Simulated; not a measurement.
Reactions of `NBPS`.

Gas-phase electronic energies from the program, PBE0-D4/def2-TZVP geometries. CCSD(T)/CBS is the MP2 limit (def2-TZVPP, def2-QZVPP) plus CCSD(T) − MP2 in def2-TZVPP, frozen cores. This one scheme is used for every species, atoms too. DFT in def2-TZVPP. No spin–orbit coupling; open shells (•) take unrestricted orbitals. Spin–orbit coupling would lower the free atoms: a little for B, S. For Ga outer-core shells are correlated without core-valence functions, so the limit isn't a true one: a few kJ/mol of doubt a bond, and 10 to 20 or more in all where bonds break to atoms. Scalar relativity is left out up to krypton. Each species was taken in one conformer, which may not be the lowest. Close contacts that the SMILES don't draw, and that count in the energies: Ga···S 2.53 Å in `S[PH][GaH2]`.

| reaction | CCSD(T)/CBS(def2) (eV) |
| --- | --- |
| `NBPS` + BH₃ → `BBN` + `PS` | 0.25 |
| `NBPS` + `C[SiH2]N` → `C[SiH2]NPS` + `BN` | ? |
| `NBPS` + H₂O → `NBO` + `PS` | -1.11 |
| `NBPS` + `[GaH3]` → `S[PH][GaH2]` + `BN` | -0.69 |
| `NBPS` + `O[SiH3]` → `O[SiH2]PS` + `BN` | ? |
| `NBPS` + `N[SiH3]` → `[SiH3]NPS` + `BN` | -0.06 |
| `NBPS` + `OC1C=C1` → `OPS` + `NBC1C=C1` | -0.77 |
| `NBPS` → B• + 5 H• + N• + P• + S• | 30.34 |
| `NBPS` + H₂O → `OPS` + `BN` | ? |
| `NBPS` + H₂ → `BN` + `PS` | -0.15 |

Question: Fill in the missing values. (Best estimate.)

Answer: The calculation gave: `NBPS` + `C[SiH2]N` → `C[SiH2]NPS` + `BN`: -0.04 eV; `NBPS` + `O[SiH3]` → `O[SiH2]PS` + `BN`: -0.23 eV; `NBPS` + H₂O → `OPS` + `BN`: -0.03 eV.

Largest T1 diagnostic: 0.014, for `S[PH][GaH2]`.

Wall times of runs on species here (2 to 13 atoms): PBE0-D4/def2-TZVPP single point (19 runs), 0.05 to 5.5 s each; PBE0-D4/def2-TZVP relaxation (19 runs), 0.15 to 72 s each; CCSD(T)/def2-TZVPP single point (19 runs), 0.1 s to 8.5 min each; PBE0-D4/def2-TZVP vibrational analysis (19 runs), 0.15 s to 4 min each. They ran on 2 to 4 threads of various AMD EPYC, Arm Neoverse and Intel Xeon processors (where recorded). Some hosts were shared, and the program was a development build.
